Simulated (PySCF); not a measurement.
Intended: H$_{2}$CdClN, singlet, at a GFN2-xTB geometry (such geometries of metal compounds can be far from the true shape) (core potentials on Cd), PBE/def2-SVP run with PySCF.

The PySCF input:
```python
from pyscf import gto, scf, dft

mol = gto.M(
    atom='''
Cd    0.077745   -0.373955   -0.117295
Cl   -0.324531    1.816029   -0.576856
N     0.240550   -1.308470    1.683786
H     0.789509   -2.164292    1.657192
H    -0.688085   -1.599078    1.993040
''',
    basis='def2-svp',
    ecp={'Cd': 'def2-svp'},
    charge=0,
    spin=0,
    verbose=4,
)

mf = dft.RKS(mol)
mf.xc = 'pbe,lyp'
mf.kernel()
```

Output, abridged:

```
PySCF version 2.14.0

[INPUT] verbose = 4
[INPUT] num. atoms = 5
[INPUT] num. electrons = 46
[INPUT] charge = 0
[INPUT] spin (= nelec alpha-beta = 2S) = 0
[INPUT] symmetry False subgroup None
[INPUT] Mole.unit = angstrom
[INPUT] Symbol           X                Y                Z      unit          X                Y                Z       unit  Magmom
[INPUT]  1 Cd     0.077745000000  -0.373955000000  -0.117295000000 AA    0.146916757554  -0.706672532912  -0.221655425781 Bohr   0.0
[INPUT]  2 Cl    -0.324531000000   1.816029000000  -0.576856000000 AA   -0.613274708931   3.431797444268  -1.090099853312 Bohr   0.0
[INPUT]  3 N      0.240550000000  -1.308470000000   1.683786000000 AA    0.454573619264  -2.472649942210   3.181894392377 Bohr   0.0
[INPUT]  4 H      0.789509000000  -2.164292000000   1.657192000000 AA    1.491955782879  -4.089919133587   3.131639015820 Bohr   0.0
[INPUT]  5 H     -0.688085000000  -1.599078000000   1.993040000000 AA   -1.300292200421  -3.021819471817   3.766299755303 Bohr   0.0

nuclear repulsion = 151.474466046233
number of shells = 31
number of NR pGTOs = 131
number of NR cGTOs = 73
basis = def2-svp
ecp = {'Cd': 'def2-svp'}

******** <class 'pyscf.dft.rks.RKS'> ********
method = RKS
initial guess = minao
damping factor = 0
level_shift factor = 0
DIIS = <class 'pyscf.scf.diis.CDIIS'>
diis_start_cycle = 1
diis_space = 8
diis_damp = 0
SCF conv_tol = 1e-09
SCF conv_tol_grad = None
SCF max_cycles = 50
direct_scf = True
direct_scf_tol = 1e-13
XC library pyscf.dft.libxc version 7.1.2
    S. Lehtola, C. Steigemann, M. J. T. Oliveira, and M. A. L. Marques,  SoftwareX 7, 1–5 (2018)
XC functionals = pbe,lyp
    J. P. Perdew, K. Burke, and M. Ernzerhof,  Phys. Rev. Lett. 77, 3865 (1996)
    J. P. Perdew, K. Burke, and M. Ernzerhof,  Phys. Rev. Lett. 78, 1396 (1997)
    C. Lee, W. Yang, and R. G. Parr,  Phys. Rev. B 37, 785 (1988)
    B. Miehlich, A. Savin, H. Stoll, and H. Preuss,  Chem. Phys. Lett. 157, 200 (1989)
radial grids:
    Treutler-Ahlrichs [JCP 102, 346 (1995); DOI:10.1063/1.469408] (M4) radial grids

becke partition: Becke, JCP 88, 2547 (1988); DOI:10.1063/1.454033
pruning grids: <function nwchem_prune>
grids dens level: 3
symmetrized grids: False
atomic radii adjust function: <function treutler_atomic_radii_adjust>
small_rho_cutoff = 0
Set gradient conv threshold to 3.16228e-05
Initial guess from minao.
tot grids = 74792
init E= -669.565980372681
  HOMO = -0.669523024774935  LUMO = -0.621411662962122  gap/eV = 1.30918
cycle= 1 E= -681.976228999831  delta_E= -12.4  |g|= 2.22  |ddm|= 5.04
  HOMO = 0.105785665438806  LUMO = 0.140736570091904  gap/eV = 0.95106
cycle= 2 E= -652.63517544482  delta_E= 29.3  |g|= 6.35  |ddm|=   16
  HOMO = -0.251389218209084  LUMO = -0.190258036568991  gap/eV = 1.66346
cycle= 3 E= -682.443890109069  delta_E= -29.8  |g|= 1.68  |ddm|= 15.4
  HOMO = -0.227037336968015  LUMO = -0.19473921239068  gap/eV = 0.87888
cycle= 4 E= -682.498380169313  delta_E= -0.0545  |g|= 1.83  |ddm|= 2.98
  HOMO = -0.261777066967367  LUMO = -0.129240329813683  gap/eV = 3.60651
cycle= 5 E= -683.358917780519  delta_E= -0.861  |g|= 0.346  |ddm|= 2.05
  HOMO = -0.187758128272769  LUMO = -0.111519228889733  gap/eV = 2.07457
cycle= 6 E= -683.324882563815  delta_E= 0.034  |g|= 0.485  |ddm|= 1.04
  HOMO = -0.2107037030003  LUMO = -0.116823388592522  gap/eV = 2.55461
cycle= 7 E= -683.395399693427  delta_E= -0.0705  |g|= 0.0829  |ddm|= 0.648
  HOMO = -0.213359812523438  LUMO = -0.113939105428003  gap/eV = 2.70538
cycle= 8 E= -683.397873569705  delta_E= -0.00247  |g|= 0.0205  |ddm|= 0.13
  HOMO = -0.215100880187186  LUMO = -0.114410363209494  gap/eV = 2.73993
cycle= 9 E= -683.397978518118  delta_E= -0.000105  |g|= 0.00554  |ddm|= 0.0222
  HOMO = -0.215111925344408  LUMO = -0.114123815553825  gap/eV = 2.74803
cycle= 10 E= -683.397983839891  delta_E= -5.32e-06  |g|= 0.00142  |ddm|= 0.00457
  HOMO = -0.21515451366249  LUMO = -0.114084976343989  gap/eV = 2.75024
cycle= 11 E= -683.397984458035  delta_E= -6.18e-07  |g|= 0.000261  |ddm|= 0.00203
  HOMO = -0.215170930068327  LUMO = -0.114084013831857  gap/eV = 2.75072
cycle= 12 E= -683.397984473022  delta_E= -1.5e-08  |g|= 7.15e-05  |ddm|= 0.00027
  HOMO = -0.215177220905492  LUMO = -0.114087801718618  gap/eV = 2.75078
cycle= 13 E= -683.397984474176  delta_E= -1.15e-09  |g|= 1.52e-05  |ddm|= 8.47e-05
  HOMO = -0.215177538647902  LUMO = -0.114087766579622  gap/eV = 2.75079
cycle= 14 E= -683.397984474224  delta_E= -4.89e-11  |g|= 3.76e-06  |ddm|= 1.71e-05
  HOMO = -0.215177964388023  LUMO = -0.114087474209448  gap/eV = 2.75081
Extra cycle  E= -683.397984474198  delta_E= 2.64e-11  |g|= 9.93e-06  |ddm|= 1.67e-05
converged SCF energy = -683.397984474198
```

Question: Find the mistake and give the fix.

Answer: The correlation part of another functional was typed. The run ends without an error, but with the wrong result: -683.39798 Eh against -683.46230 Eh for the correct input (40.36 kcal/mol). Signs: functional in use pbe,lyp in place of pbe. Mend: 'pbe'.
```diff
 mf = dft.RKS(mol)
-mf.xc = 'pbe,lyp'
+mf.xc = 'pbe'
 mf.kernel()
```
